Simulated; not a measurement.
All-electron atom: Pu III in [Rn] 5f6 (the NIST ground configuration).

All-electron calculation, scalar-relativistic Kohn-Sham, BLYP, spin-unpolarised, spherical densities, point nucleus. Program: a radial shooting solver on a logarithmic mesh with Libxc functionals.

Energy parts (eV):
| part | energy |
|---|---|
| total | -804686.54 |
| kinetic | 956921.81 |
| electron-nucleus | -2045599.07 |
| Hartree | 297373.85 |
| exchange-correlation | -13383.13 |

Orbitals (lengths in bohr, moments of r in powers of bohr; <r^-3> diverges for s and p1/2; r(max) is where P^2 peaks; r(90%) holds 90 % of the orbital's charge):
| orbital | occ. | eigenvalue (eV) | r(max) | <1/r> | <r^-3> | r(90%) |
|---|---|---|---|---|---|---|
| 1s | 2 | -122433.8 | 0.007795 | 128.1 | - | 0.0245 |
| 2s | 2 | -23090.54 | 0.04666 | 30.17 | - | 0.0867 |
| 2p | 6 | -19019.67 | 0.04016 | 24.83 | 52140 | 0.0851 |
| 3s | 2 | -5878.632 | 0.1323 | 11.09 | - | 0.210 |
| 3p | 6 | -4755.444 | 0.1357 | 9.598 | 12760 | 0.221 |
| 3d | 10 | -3817.827 | 0.1110 | 8.882 | 1388 | 0.208 |
| 4s | 2 | -1525.063 | 0.2942 | 4.845 | - | 0.442 |
| 4p | 6 | -1158.803 | 0.3157 | 4.233 | 3392 | 0.482 |
| 4d | 10 | -802.8256 | 0.3186 | 3.824 | 337.9 | 0.512 |
| 4f | 14 | -429.5035 | 0.2755 | 3.483 | 76.22 | 0.526 |
| 5s | 2 | -350.4898 | 0.6079 | 2.201 | - | 0.901 |
| 5p | 6 | -236.0464 | 0.6770 | 1.890 | 823.1 | 1.03 |
| 5d | 10 | -119.0279 | 0.7626 | 1.572 | 67.19 | 1.23 |
| 5f | 6 | -15.0638 | 0.9923 | 0.9751 | 6.508 | 2.29 |
| 6s | 2 | -62.2875 | 1.292 | 0.9320 | - | 2.01 |
| 6p | 6 | -35.5776 | 1.558 | 0.7297 | 125.9 | 2.56 |

The highest occupied level is 5f at -15.064 eV. Summed over all electrons, <r^2> = 57.27 bohr^2, which gives a Langevin (diamagnetic) susceptibility term of -45.4 x 10^-6 cm^3/mol.

Run time: the run behind this took 0.19 s (wall time) on one thread (processor not recorded).
